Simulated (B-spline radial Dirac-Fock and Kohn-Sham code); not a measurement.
## Neutral thorium: differential elastic cross section for electrons at 275 eV

Calculated with a radial B-spline solver, using relativistic (Dirac) partial waves in the static field of the Dirac-Fock atom with Furness-McCarthy exchange, without polarisation or absorption potentials. Below a few hundred eV the neglected polarisation potential matters, most of all at small angles.

| θ (°) | dσ/dΩ (a₀²/sr) | Sherman function |
| --- | --- | --- |
| 5 | 148 | -0.002 |
| 10 | 40.9 | -0.006 |
| 15 | 14.6 | 0.004 |
| 20 | 11.0 | 0.028 |
| 25 | 8.62 | 0.045 |
| 30 | 5.39 | 0.062 |
| 35 | 2.42 | 0.077 |
| 40 | 0.704 | 0.030 |
| 45 | 0.389 | -0.271 |
| 50 | 0.963 | -0.171 |
| 55 | 1.69 | -0.093 |
| 60 | 2.03 | -0.052 |
| 65 | 1.82 | -0.021 |
| 70 | 1.23 | 0.015 |
| 75 | 0.594 | 0.081 |
| 80 | 0.159 | 0.288 |
| 85 | 0.0258 | 0.764 |
| 90 | 0.123 | -0.141 |
| 95 | 0.292 | -0.179 |
| 100 | 0.393 | -0.192 |
| 105 | 0.373 | -0.219 |
| 110 | 0.271 | -0.269 |
| 115 | 0.170 | -0.309 |
| 120 | 0.138 | -0.204 |
| 125 | 0.179 | -0.028 |
| 130 | 0.243 | 0.049 |
| 135 | 0.262 | 0.078 |
| 140 | 0.200 | 0.101 |
| 145 | 0.0852 | 0.154 |
| 150 | 0.00397 | 0.588 |
| 155 | 0.0561 | -0.155 |
| 160 | 0.298 | -0.056 |
| 165 | 0.705 | -0.028 |
| 170 | 1.17 | -0.015 |
| 175 | 1.53 | -0.007 |

The total elastic cross section is 26.5 a₀², the first transport cross section 5.61 a₀² and the second, weighted with (3/2) sin²θ, 8.92 a₀². The mean deflection is ⟨1 − cos θ⟩ = 0.211, and 6.2 % of the collisions scatter beyond 90°.

On this grid of angles the cross section has minima near 45°, 85°, 120°, 150°, from interference among the few low partial waves with large phase shifts.
